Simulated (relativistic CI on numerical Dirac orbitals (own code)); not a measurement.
## What each ingredient does to the levels of Es LXXII

Base calculation: Dirac-Coulomb-Breit CI, KLI orbitals optimised for each configuration, QED by a radiative potential, unscaled Slater integrals.

Configuration list (outside the closed core [Ne]): 3s2 3p6 3d10, 3s2 3p6 3d9 4s, 3s2 3p6 3d9 4p, 3s2 3p6 3d9 4d, 3s2 3p5 3d10 4s, 3s2 3p6 3d9 4f, 3s2 3p6 3d8 4s2, 3s2 3p5 3d10 4p, 3s2 3p6 3d8 4s 4p, 3s2 3p5 3d10 4d, 3s2 3p6 3d9 5s, 3s2 3p6 3d8 4s 4d, 3s2 3p6 3d8 4p2, 3s2 3p5 3d10 4f, 3s 3p6 3d10 4s, 3s2 3p5 3d9 4s2. Levels of other configurations are missing.

The lowest level and the first level of each name with at least 55 % of one term (blank where a level has no safe partner in the second run):

| Level | Base (eV) | Shift (eV) |
| --- | --- | --- |
| 3s2 3p6 3d10 1S_0 | 0.00 | 0.00 |
| 3s2 3p6 3d9 4s 3D_3 | 3151.28 | +2.73 |
| 3s2 3p6 3d9 4s 1D_2 | 3154.37 | +2.51 |
| 3s2 3p6 3d9 4s 3D_1 | 3418.56 | +6.80 |
| 3s2 3p6 3d9 4s 3D_2 | 3420.26 | +7.11 |
| 3s2 3p6 3d9 4p 3F°_2 | 3583.85 | +3.21 |
| 3s2 3p6 3d9 4p 3F°_4 | 3806.20 | +3.69 |
| 3s2 3p6 3d9 4p 1P°_1 | 3810.27 | +3.18 |
| 3s2 3p6 3d9 4p 3D°_3 | 3814.17 | +3.23 |
| 3s2 3p5 3d10 4s 3P°_2 | 3995.44 | +9.23 |
| 3s2 3p5 3d10 4s 1P°_1 | 4000.93 | +9.25 |
| 3s2 3p6 3d9 4p 3P°_0 | 4069.25 | +7.13 |
| 3s2 3p6 3d9 4d 1P_1 | 4130.99 | +6.42 |
| 3s2 3p6 3d9 4d 3G_5 | 4133.56 | +6.88 |

At this charge energies of transitions that change n are usually good to better than 1 %, and those within a shell (Δn = 0) to a few per cent.

**Question.** One thing was changed in a second run, which moved the levels as shown. Which?
A. valence Slater integrals scaled by 0.9
B. configuration mixing switched off
C. Breit term removed
D. QED terms removed
E. one mean potential for all configurations

**Answer.** C. Breit term removed. The Breit term mainly narrows fine-structure intervals, so removing it widens them.

LS names give the leading component of a level, which can be under half, so a name can repeat, a term be missing and a line seem to break the LS rules.

Of two timed runs behind this, the shorter needed 0.37 s of wall time and the longer 0.67 s, on one thread (processor not recorded).
